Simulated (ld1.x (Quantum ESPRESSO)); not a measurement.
**cobalt (Co): excitation energies, all-electron against ultrasoft**

```json
{"Element": "Co (Z = 27)", "Generator": "ld1.x (Quantum ESPRESSO) 7.5", "Type": "ultrasoft", "Functional": "PBE", "Relativity": "scalar-relativistic", "Frozen core": "[Ar]", "Valence charge": "9", "Reference configuration": "3d7 4s1 4p1", "Partial waves": "4s (bound): rcut 2.30, rcutus 2.70 bohr; 4s channel at -0.15 Ry: rcut 2.30, rcutus 2.70 bohr; 4p (bound): rcut 2.40, rcutus 2.85 bohr; 4p channel at 0.4 Ry: rcut 2.40, rcutus 2.85 bohr; 3d (bound): rcut 1.20, rcutus 1.45 bohr; 3d channel at 3.35 Ry: rcut 1.20, rcutus 1.45 bohr; 4f channel at 0.05 Ry: rcut 2.45, rcutus 2.80 bohr", "Local potential": "all-electron potential smoothed inside 1.10 bohr (lloc = -2)", "Core correction": "Bessel-smoothed model core, default radius (core density twice the valence density)", "Augmentation charge": "built from norm-conserving waves at rcut, not smoothed further"}
```

Energies are relative to the spin-unpolarised reference configuration 3d7 4s1 4p1; without spin polarisation the order of configurations can differ from experiment. Not all tests gave a result: test run stopped at test 4 of 7 (negative rho).

Its overlap operator is not positive definite in a basis up to 400 Ry (lowest eigenvalue f -20.13), so the file is unfit for use: the generalised eigenproblem breaks down once the basis is large enough, and its test numbers describe a broken file.

```tsv
valence configuration	charge	ΔE all-electron (eV)	error AE − PS (meV)
3d7 4s2 4p0	0	-4.351	-2.5
3d7 4s1 4p0	+1	4.679	-3.8
3d7 4s0 4p0	+2	21.465	-32
```

A Bessel basis up to 400 Ry misses an occupied level by 0.55 Ry, so cutoffs were not judged. Note: ghost state, extra bound levels that the all-electron valence spectrum of the same l lacks: s at -27.1 eV (f not tested) (other channels not judged).

Run time: the calculation behind this took 1.3 s on one thread (processor not recorded).
